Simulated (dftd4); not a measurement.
C7H15, charge +1, singlet, geometry from GFN2-xTB (a state made from the parent by changing its charge); D4 for blyp run with dftd4 4.2.0.

Here is a job for dftd4.
```
$ dftd4 mol.xyz --func blyp --charge 1 --json dftd4.json --noedisp --property

# file mol.xyz
22

C      3.27790449    -0.65878401    -0.14797488
C      2.41774014     0.44606311     0.19199550
C      1.25602984     0.34861045     1.00834560
C      0.27062355     0.08915205    -0.20998507
C     -1.16049125     0.16520136     0.33253252
C     -2.14559744    -0.15446643    -0.79515247
C     -3.57157510    -0.09230389    -0.25876775
H      2.94274901    -1.61649620     0.24357982
H      4.26082959    -0.42724700     0.28846558
H      3.48590244    -0.71398444    -1.21984346
H      2.64177690     1.40622676    -0.26336795
H      1.21970069    -0.50582601     1.67946187
H      0.95319400     1.26817544     1.50237319
H      0.38869201     0.83947392    -0.99259473
H      0.45664350    -0.89866102    -0.62901747
H     -1.36515437     1.16326665     0.72007792
H     -1.28828776    -0.55153607     1.14423538
H     -2.02750996     0.56441334    -1.60688440
H     -1.94758475    -1.15130467    -1.19123823
H     -3.80176570     0.89933724     0.12135135
H     -4.26703095    -0.32196232    -1.06197173
H     -3.71995989    -0.81471128     0.53941242
```

What does dftd4 print? Leave out banner, timings and long lists.


```
                    ____  _____ _____     ____  _  _
      -------------|  _ \|  ___|_   _|---|  _ \| || |------------
     |             | | | | |_    | | ___ | | | | || |_           |
     |             | |_| |  _|   | ||___|| |_| |__   _|          |
     |             |____/|_|     |_|     |____/   |_|            |
     |             ===================================           |
     |            E. Caldeweyher, S. Ehlert & S. Grimme          |
     |          Mulliken Center for Theoretical Chemistry        |
     |                    University of Bonn                     |
      -----------------------------------------------------------

Rational (Becke-Johnson) damping: blyp-D4-ATM
---------------------
  s6         1.0000
  s8         2.3408
  s9         1.0000
  a1         0.4449
  a2         4.0933
 alp        16.0000
--------------------

Atomic data, radii in Ångström:
------------------------------------------------------
   Z          R(cov)      r4/r2   hardness         EN
------------------------------------------------------
   6 C        1.0000     1.6431     0.4220     2.5500
   1 H        0.4267     1.0622     0.4726     2.2000
------------------------------------------------------

Atomic reference systems (in atomic units):
----------------------------------------------------------------------------
   Z        #      CN     q+Z       C6(AA)   #      CN     q+Z       C6(AA)
----------------------------------------------------------------------------
   6 C      1  0.0000  6.0000      49.3833   2  0.9189  5.8288      52.1688
            3  1.9079  5.8579      35.6972   4  2.8312  5.7775      35.8445
            5  3.7487  5.7435      28.6317   6  2.9183  5.8956      32.2504
            7  0.8556  6.2103      25.6194
   1 H      1  0.0000  1.0000       7.6362   2  0.8942  1.0000       3.0374
----------------------------------------------------------------------------

Atomic properties (in atomic units):
----------------------------------------------------------------------------
     #    Z              CN          q      C6(AA)        C8(AA)   alpha(0)
----------------------------------------------------------------------------
     1    6 C        3.7536    -0.1730     26.7594      773.9295     7.4648
     2    6 C        3.0106    -0.1246     32.7982      948.5812     9.3653
     3    6 C        3.8013    -0.1224     25.5648      739.3794     7.2866
     4    6 C        3.9206    -0.1396     25.8836      748.5986     7.3208
     5    6 C        3.8052    -0.1499     26.1735      756.9828     7.3722
     6    6 C        3.8026    -0.1476     26.1232      755.5279     7.3655
     7    6 C        3.7540    -0.1926     27.2195      787.2362     7.5286
     8    1 H        0.9248     0.1366      1.4860       17.9636     1.9063
     9    1 H        0.9232     0.1468      1.4138       17.0910     1.8595
    10    1 H        0.9241     0.1385      1.4723       17.7980     1.8975
    11    1 H        0.9250     0.1494      1.3956       16.8705     1.8474
    12    1 H        0.9249     0.1345      1.5013       18.1481     1.9161
    13    1 H        0.9249     0.1359      1.4912       18.0261     1.9096
    14    1 H        0.9245     0.1289      1.5435       18.6588     1.9429
    15    1 H        0.9246     0.1269      1.5591       18.8464     1.9526
    16    1 H        0.9245     0.1304      1.5320       18.5189     1.9356
    17    1 H        0.9245     0.1299      1.5359       18.5669     1.9381
    18    1 H        0.9244     0.1353      1.4955       18.0782     1.9124
    19    1 H        0.9244     0.1344      1.5018       18.1547     1.9165
    20    1 H        0.9249     0.1392      1.4671       17.7351     1.8942
    21    1 H        0.9249     0.1445      1.4293       17.2780     1.8696
    22    1 H        0.9249     0.1387      1.4702       17.7723     1.8961
----------------------------------------------------------------------------

Molecular properties (in atomic units):
----------------------------------------
 molecular C6                2992.7993
 molecular C8               67346.0155
----------------------------------------

Dispersion energy:      -3.1877697663262E-02 Eh

[Info] JSON dump of results written to 'dftd4.json'
```
